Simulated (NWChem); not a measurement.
```csv
,SMILES,formula,geometry optimised at
A,[In]([CH3])([NH2])[OH],CH6InNO,PBE-D3(BJ)/def2-SVP
B,C[O][Zn][I],CH3IOZn,PBE-D3(BJ)/def2-SVP
C,C[Si](F)(F)[SiH3],CH6F2Si2,PBE0/def2-SVP
D,C[O][CdH],CH4CdO,PBE0/def2-SVP
```

Q: Rank by vertical ionisation energy (ΔSCF), lowest first, as NWChem gives it at M06-2X/def2-SVP; def2 core potentials past Kr. Flexible species stand in one conformer each, which need not be the lowest.

A: A (9.08 eV), D (9.38 eV), B (9.74 eV), C (10.58 eV)
